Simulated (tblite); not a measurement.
`C1CC1[C@]12C[C@@H]3[C@H](C1)[C@@H]32`. The geometry is computed with GFN2-xTB (gas phase).

```
atom  x, y, z in Å
C1    -2.0885   -0.9879    0.5374
C2    -2.3418    0.2113   -0.3232
C3    -1.2321    0.2348    0.6860
C4     0.1863    0.2056    0.2294
C5     1.2869   -0.4423    1.0954
C6     2.0185   -0.6747   -0.2105
C7     1.7633    0.5412   -1.0844
C8     0.8830    1.4817   -0.2875
C9     0.7524   -0.5633   -1.0059
H10   -2.7954   -1.2212    1.3188
H11   -1.6459   -1.8581    0.0774
H12   -3.2233    0.8048   -0.1348
H13   -2.0713    0.1537   -1.3663
H14   -1.3840    0.8398    1.5735
H15    1.7626    0.1899    1.8465
H16    0.9583   -1.3746    1.5516
H17    2.8551   -1.3339   -0.3716
H18    2.4065    0.8034   -1.9078
H19    1.3564    2.1237    0.4566
H20    0.2340    2.0759   -0.9284
H21    0.3100   -1.1929   -1.7528
```

(1) How far are the heavy atoms from their best plane (unweighted least squares)?

(2) What is the longest distance between nuclei?

(3) Work out the bond lengths C1–C3, C2–C3, C2–H13, C4–C5, C4–C9, C6–H17, C8–H19, C9–H21 in pm.

(4) Give the dihedral angles C5–C4–C9–C7, H10–C1–C3–C4, H11–C1–C2–H13.

(5) Where is the centre of mass (commonest isotopes), and what is the radius of gyration?

(6) What is the repulsion energy of the bare nuclei, Σ ZA·ZB/RAB?

(7) How far apart are these pairs, which share no bond: C1···C5, C1···C8, C2···C5, C4···H16?

(8) What are the angles C1–C2–H12, C3–C2–H13, C3–C4–C5, C8–C4–C9, C5–C6–H17, C7–C8–H20?

(9) Write the matrix of distances between heavy atoms (Å, lower triangle).

Results:

(1) 0.594 Å rms; C1 0.33, C2 0.33, C3 0.59, C4 0.34, C5 0.75, C6 0.36, C7 0.36, C8 0.75, C9 1.05 Å (magnitudes).

(2) H12···H17 and H10···H18, 6.448 Å down to 6.447 Å.

(3) For C1–C3 the difference vector is (0.8564, 1.2227, 0.1486) Å, of length 1.5002 Å. C1–C3 150.0; C2–C3 150.0; C2–H13 107.9; C4–C5 154.3; C4–C9 156.1; C6–H17 107.7; C8–H19 109.1; C9–H21 107.2 pm.

(4) C5–C4–C9–C7 -82° (synclinal); H10–C1–C3–C4 142° (anticlinal); H11–C1–C2–H13 0° (synperiplanar). Dihedral signs follow IUPAC: positive where, seen along the central bond, the front bond turns clockwise onto the rear one.

(5) Mass 120.094 u; centre at (0.112, 0.001, -0.033) Å; Rg = √(Σ m r²/M) = 1.944 Å. As Ia + Ib + Ic = 2 Σ m r², the three principal moments sum to 907.9 u·Å².

(6) 452.04 Eh over 210 pairs, with full nuclear charges and distances in bohr; the largest single term is 12.78 Eh (C3 with C4).

(7) C1···C5 3.464 Å (3 bonds apart); C1···C8 3.951 Å (3 bonds apart); C2···C5 3.951 Å (3 bonds apart); C4···H16 2.200 Å (2 bonds apart).

(8) From the scalar product of the two bond vectors; for C1–C2–H12 it is -0.7729 Å² over 1.4976 × 1.0792 Å², cos θ = -0.4782. C1–C2–H12 118.6°; C3–C2–H13 117.8°; C3–C4–C5 121.0°; C8–C4–C9 88.8°; C5–C6–H17 126.7°; C7–C8–H20 112.1°.

(9) 
```
C1    0.000
C2    1.498  0.000
C3    1.500  1.500  0.000
C4    2.587  2.588  1.490  0.000
C5    3.464  3.951  2.640  1.543  0.000
C6    4.186  4.451  3.492  2.080  1.515  0.000
C7    4.450  4.188  3.493  2.080  2.438  1.519  0.000
C8    3.951  3.466  2.641  1.543  2.404  2.438  1.515  0.000
C9    3.261  3.262  2.727  1.561  2.172  1.499  1.499  2.171  0.000
```

The point group is Cs within 0.08 Å; differences among equivalent distances and angles are scatter left by the optimiser. Its GFN2-xTB frequencies are all real (lowest 63 cm⁻¹). One conformer, not necessarily the lowest. 2 starts were optimised and ended at 0.00 and 1.31 kcal/mol (GFN2-xTB); the lowest of these is shown.

Wall times with 21 atoms in the input: GFN2-xTB geometry optimisation, 0.23 s; GFN2-xTB harmonic vibrations run, 0.79 s. They ran on one thread of Arm Neoverse V1. This isn't a like-for-like benchmark. The hosts were shared with other jobs, which can slow a run.
